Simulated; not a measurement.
Results of a calculation; reference values are marked as such.
Q: Species: U8+. Configuration: [Xe] 4f14 5d9 6s2 6p5 (not the ground configuration). Level of theory: scalar-relativistic Kohn-Sham, BLYP, spin-polarised, spherical densities, finite nucleus; open shells are filled with parallel spins first (spin-orbit coupling, left out, can overturn this in heavy ions); Fermi nuclear charge, rms radius 5.8571 fm (a radial shooting solver on a logarithmic mesh with Libxc functionals). Some entries of the table are withheld. Estimate them.

| orbital | occ. | eigenvalue (eV) | <r> (bohr) | <1/r> (bohr^-1) |
|---|---|---|---|---|
| 1s up | 1 | -116048.4 | 0.01366 | 122.5 |
| 1s down | 1 | -116048.4 | 0.01366 | 122.5 |
| 2s up | 1 | -21799.43 | 0.05733 | 28.89 |
| 2s down | 1 | -21799.18 | 0.05733 | 28.89 |
| 2p up | 3 | -18146.06 | 0.05340 | 24.15 |
| 2p down | 3 | -18145.83 | 0.05340 | 24.15 |
| 3s up | 1 | -5594.386 | 0.1479 | 10.66 |
| 3s down | 1 | -5594.253 | 0.1479 | 10.66 |
| 3p up | 3 | -4579.533 | 0.1521 | 9.320 |
| 3p down | 3 | -4579.387 | 0.1521 | 9.320 |
| 3d up | 5 | -3695.535 | 0.1383 | 8.648 |
| 3d down | 5 | -3695.330 | 0.1383 | 8.648 |
| 4s up | 1 | -1513.834 | 0.3202 | 4.652 |
| 4s down | 1 | -1513.569 | 0.3202 | 4.652 |
| 4p up | 3 | -1181.919 | 0.3448 | 4.095 |
| 4p down | 3 | -1181.666 | 0.3448 | 4.095 |
| 4d up | 5 | -846.8763 | 0.3578 | 3.700 |
| 4d down | 5 | -846.5857 | 0.3577 | 3.700 |
| 4f up | 7 | -491.8858 | 0.3539 | 3.358 |
| 4f down | 7 | -491.5733 | 0.3538 | 3.358 |
| 5s up | 1 | -426.1815 | 0.6632 | 2.110 |
| 5s down | 1 | -425.0973 | 0.6629 | 2.112 |
| 5p up | 3 | -322.1865 | 0.7425 | 1.831 |
| 5p down | 3 | -320.9911 | 0.7422 | 1.832 |
| 5d up | 5 | -211.3877 | 0.8572 | (1) |
| 5d down | 4 | -210.1364 | 0.8569 | (2) |
| 6s up | 1 | (3) | 1.348 | 0.9887 |
| 6s down | 1 | (4) | 1.348 | 0.9885 |
| 6p up | 3 | -116.2600 | 1.551 | (5) |
| 6p down | 2 | -115.0704 | 1.554 | (6) |

A: 
(1) 5d up <1/r> (bohr^-1): 1.543
(2) 5d down <1/r> (bohr^-1): 1.544
(3) 6s up eigenvalue (eV): -147.2020
(4) 6s down eigenvalue (eV): -145.9660
(5) 6p up <1/r> (bohr^-1): 0.8458
(6) 6p down <1/r> (bohr^-1): 0.8440

Timing: the run behind this took 0.23 s (wall time) on one thread (processor not recorded).
